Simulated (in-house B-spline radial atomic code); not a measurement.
Orbital energies and mean radii along the 96-electron series, configuration 1s2 2s2 2p6 3s2 3p6 3d10 4s2 4p6 4d10 4f14 5s2 5p6 5d10 5f5/2(6) 5f7/2(4) 6s2 6p6. The effective charge is n√(-2ε), a non-relativistic measure. Computed with a radial B-spline atomic code at the basis-set limit: Dirac-Hartree-Fock, jj configuration that fills j = l - 1/2 first, finite nuclei.

| ion | Z | energy of 5p3/2 (Eh) | mean radius of 5p3/2 (bohr) | energy of 6s1/2 (Eh) | mean radius of 6s1/2 (bohr) | energy of 6p3/2 (Eh) | mean radius of 6p3/2 (bohr) | energy of 5d3/2 (Eh) | mean radius of 5d3/2 (bohr) | effective charge of 5p3/2 |
| --- | --- | --- | --- | --- | --- | --- | --- | --- | --- | --- |
| Cf2+ | 98 | -10.51 | 0.69106 | -2.98 | 1.329 | -1.4954 | 1.7267 | -6.2224 | 0.76444 | 22.923 |
| Es3+ | 99 | ? | ? | ? | ? | ? | ? | ? | ? | ? |
| Fm4+ | 100 | -12.508 | 0.66572 | -4.3023 | 1.2426 | -2.5637 | 1.5707 | -7.9868 | 0.73018 | 25.008 |
| Md5+ | 101 | -13.621 | 0.6535 | -5.0502 | 1.2017 | -3.168 | 1.5039 | -8.9775 | 0.71376 | 26.097 |
| No6+ | 102 | ? | ? | ? | ? | ? | ? | ? | ? | ? |
| Lr7+ | 103 | -16.038 | 0.63003 | -6.696 | 1.1265 | -4.4987 | 1.3891 | -11.143 | 0.6826 | 28.318 |

(1) Fill in the row of Es3+.

(2) Fill in the row of No6+.

(3) How does the screening of 5p3/2 change?

Results:

(1) energy of 5p3/2 (Eh): -11.467; mean radius of 5p3/2 (bohr): 0.67825; energy of 6s1/2 (Eh): -3.6095; mean radius of 6s1/2 (bohr): 1.2853; energy of 6p3/2 (Eh): -2.004; mean radius of 6p3/2 (bohr): 1.645; energy of 5d3/2 (Eh): -7.0648; mean radius of 5d3/2 (bohr): 0.74711; effective charge of 5p3/2: 23.945.

(2) energy of 5p3/2 (Eh): -14.799; mean radius of 5p3/2 (bohr): 0.6416; energy of 6s1/2 (Eh): -5.849; mean radius of 6s1/2 (bohr): 1.163; energy of 6p3/2 (Eh): -3.8137; mean radius of 6p3/2 (bohr): 1.4436; energy of 5d3/2 (Eh): -10.031; mean radius of 5d3/2 (bohr): 0.69789; effective charge of 5p3/2: 27.202.

(3) Z less the effective charge goes from 75.08 at Z = 98 to 74.68 at Z = 103.

Run times: 6 timed runs behind this took 1.3 to 2.3 s of wall time each (median 1.5 s), on one thread (processor not recorded).
